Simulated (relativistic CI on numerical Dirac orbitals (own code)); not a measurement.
**Rn LIX: computed level list**

Calculated at this level of theory: Dirac-Coulomb-Breit CI, separate exchange-only KLI orbitals for each configuration, QED by a radiative potential, unscaled Slater integrals (own radial code, finite nucleus).

Configurations in the expansion (outside the closed core [Ne]): 3s²3p⁶3d¹⁰, 3s²3p⁶3d⁹4s, 3s²3p⁶3d⁹4p, 3s²3p⁶3d⁹4d, 3s²3p⁵3d¹⁰4s, 3s²3p⁶3d⁹4f, 3s²3p⁵3d¹⁰4p, 3s²3p⁶3d⁸4s², 3s²3p⁵3d¹⁰4d, 3s²3p⁶3d⁸4s4p, 3s3p⁶3d¹⁰4s, 3s²3p⁶3d⁹5s, 3s²3p⁵3d¹⁰4f, 3s²3p⁶3d⁸4p², 3s²3p⁶3d⁸4s4d, 3s²3p⁶3d⁹5p. Levels of other configurations are missing.

| No. | Configuration | Term | J | E (eV) | % | Landé g | jj configuration (%) |
| --- | --- | --- | --- | --- | --- | --- | --- |
| 41 | 3s²3p⁶3d⁹4f | ³P° | 1 | 3078.43 | 71 | 1.195 | 3d5/2^5 4f5/2 (94) |
| 42 | 3s²3p⁶3d⁹4f | ³H° | 5 | 3082.94 | 52 | 1.013 | 3d5/2^5 4f5/2 (100) |
| 43 | 3s²3p⁶3d⁹4f | ³D° | 2 | 3084.87 | 56 | 1.097 | 3d5/2^5 4f5/2 (96) |
| 44 | 3s²3p⁶3d⁹4f | ³F° | 3 | 3088.70 | 55 | 1.063 | 3d5/2^5 4f5/2 (97) |
| 45 | 3s²3p⁶3d⁹4f | ³G° | 4 | 3089.82 | 51 | 1.023 | 3d5/2^5 4f5/2 (100) |
| 46 | 3s²3p⁶3d⁹4f | ³H° | 6 | 3094.95 | 100 | 1.157 | 3d5/2^5 4f7/2 (100) |
| 47 | 3s²3p⁶3d⁹4f | ¹D° | 2 | 3096.83 | 56 | 1.072 | 3d5/2^5 4f7/2 (96) |
| 48 | 3s²3p⁶3d⁹4f | ³F° | 4 | 3102.53 | 64 | 1.146 | 3d5/2^5 4f7/2 (100) |
| 49 | 3s²3p⁶3d⁹4f | ³G° | 5 | 3104.45 | 83 | 1.157 | 3d5/2^5 4f7/2 (100) |
| 50 | 3s²3p⁶3d⁹4f | ¹F° | 3 | 3105.25 | 49 | 1.107 | 3d5/2^5 4f7/2 (97) |
| 51 | 3s²3p⁶3d⁹4f | ³D° | 1 | 3126.98 | 46 | 0.869 | 3d5/2^5 4f7/2 (87) |
| 52 | 3s²3p⁶3d⁹4f | ³H° | 4 | 3219.87 | 85 | 0.822 | 3d3/2^3 3d5/2^6 4f5/2 (99) |
| 53 | 3s²3p⁶3d⁹4f | ³F° | 2 | 3222.82 | 45 | 0.913 | 3d3/2^3 3d5/2^6 4f5/2 (95) |
| 54 | 3s²3p⁶3d⁹4f | ³G° | 3 | 3229.41 | 71 | 0.821 | 3d3/2^3 3d5/2^6 4f5/2 (100) |
| 55 | 3s²3p⁶3d⁹4f | ³P° | 2 | 3232.11 | 42 | 1.226 | 3d3/2^3 3d5/2^6 4f7/2 (95) |
| 56 | 3s²3p⁶3d⁹4f | ³H° | 5 | 3235.63 | 46 | 1.032 | 3d3/2^3 3d5/2^6 4f7/2 (100) |
| 57 | 3s²3p⁶3d⁹4f | ³F° | 3 | 3239.81 | 41 | 1.139 | 3d3/2^3 3d5/2^6 4f7/2 (99) |
| 58 | 3s²3p⁶3d⁹4f | ³G° | 4 | 3241.48 | 46 | 1.069 | 3d3/2^3 3d5/2^6 4f7/2 (99) |
| 59 | 3s²3p⁶3d⁹4f | ¹P° | 1 | 3253.46 | 66 | 0.930 | 3d3/2^3 3d5/2^6 4f5/2 (93) |
| 60 | 3s²3p⁵3d¹⁰4p | ³D | 3 | 3266.12 | 100 | 1.321 | 3p3/2^3 4p3/2 (100) |
| 61 | 3s²3p⁵3d¹⁰4p | ¹P | 1 | 3266.17 | 56 | 1.311 | 3p3/2^3 4p3/2 (100) |
| 62 | 3s²3p⁵3d¹⁰4p | ³P | 2 | 3272.50 | 67 | 1.322 | 3p3/2^3 4p3/2 (100) |
| 63 | 3s²3p⁵3d¹⁰4p | ¹S | 0 | 3298.39 | 61 |  | 3p3/2^3 4p3/2 (98) |
| 64 | 3s²3p⁵3d¹⁰4d | ³P° | 0 | 3448.76 | 99 |  | 3p3/2^3 4d3/2 (99) |
| 65 | 3s²3p⁵3d¹⁰4d | ³P° | 1 | 3453.98 | 60 | 1.112 | 3p3/2^3 4d3/2 (99) |
| 66 | 3s²3p⁵3d¹⁰4d | ³F° | 3 | 3454.57 | 53 | 1.052 | 3p3/2^3 4d3/2 (100) |
| 67 | 3s²3p⁵3d¹⁰4d | ³D° | 2 | 3458.66 | 54 | 1.064 | 3p3/2^3 4d3/2 (100) |
| 68 | 3s²3p⁵3d¹⁰4d | ³F° | 4 | 3501.20 | 100 | 1.239 | 3p3/2^3 4d5/2 (100) |
| 69 | 3s²3p⁵3d¹⁰4d | ¹D° | 2 | 3504.04 | 48 | 1.196 | 3p3/2^3 4d5/2 (100) |
| 70 | 3s²3p⁵3d¹⁰4d | ¹P° | 1 | 3504.18 | 63 | 1.046 | 3p3/2^3 4d5/2 (99) |

Energies count from the lowest computed level; ° marks odd parity. Filled j subshells are mostly left out of the jj labels.

The mean weight of the leading LS term, summed over parents, in these 30 levels is 63 %, and that of the leading jj configuration (from the same eigenvectors) 98 %, so jj coupling describes them better and the LS labels are nominal.

At this charge energies of transitions that change n are usually good to better than 1 %, and those within a shell (Δn = 0) to a few per cent.

LS names give the leading component of a level, which can be under half, so a name can repeat, a term be missing and a line seem to break the LS rules.

The run behind this took 0.68 s of wall time on one thread (processor not recorded).
